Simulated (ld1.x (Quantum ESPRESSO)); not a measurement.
**Transferability test, RRKJ potential for americium (Am)**

```json
{
 "Element": "americium",
 "Generator": "ld1.x (Quantum ESPRESSO) 7.5",
 "Type": "norm-conserving RRKJ (Kleinman–Bylander form)",
 "Functional": "BLYP",
 "Relativity": "scalar-relativistic",
 "Frozen core": "[Xe] 4f14 5d10 6s2",
 "Valence charge": "15",
 "Reference configuration": "5f7 6p6 6d0 7s1.5 7p0 (charge +0.5)",
 "Partial waves": "6p (bound): rc 2.80 bohr; 6d (bound, empty): rc 4.20 bohr; 5f (bound): rc 1.10 bohr; 7s (bound): rc 2.45 bohr",
 "Local potential": "the s channel",
 "Core correction": "Bessel-smoothed model core inside 0.60 bohr",
 "rho0": "0.01"
}
```

Energies are relative to the spin-unpolarised reference configuration 5f7 6p6 6d0 7s1.5 7p0; without spin polarisation the order of configurations can differ from experiment.

| valence configuration | charge | ΔE all-electron (eV) | error AE − PS (meV) |
| --- | --- | --- | --- |
| 5f7 6p6 6d0 7s2 7p0 | 0 | -2.519 | +3.7 |
| 5f7 6p6 6d0 7s1 7p0 | +1 | 3.846 | -2.2 |
| 5f7 6p5 6d0 7s2 7p0 | +1 | 24.749 | -15 |
| 5f6 6p6 6d1 7s2 7p0 | 0 | 0.015 | -157 |
| 5f7 6p6 6d0 7s0 7p2 | 0 | 4.054 | -336 |

Task: What are ΔE and the potential's error for 5f7 6p6 6d0 7s0 7p0?

Result: ΔE = 15.842 eV all-electron; the error (AE − PS) is -18 meV.

Task: What are ΔE and the potential's error for 5f5 6p6 6d0 7s0 7p0?

Result: ΔE = 75.153 eV all-electron; the error (AE − PS) is -1562 meV.

Levels in the configuration 5f7 6p6 6d0 7s2 7p0:

```
level  all-electron (eV)  pseudo (eV)
   5f             -2.301       -2.336
   6p            -22.645      -22.670
   7s             -3.782       -3.786
```

These tests converged, but a pseudo level misses the all-electron one widely, so the file describes the atom poorly there or has found another state: 5f5 6p6 6d0 7s0 7p0: empty 7s by 9.1 eV (a node warning on the way).

Cost: the calculation behind this took 2.1 s (wall time) on one thread (processor not recorded).
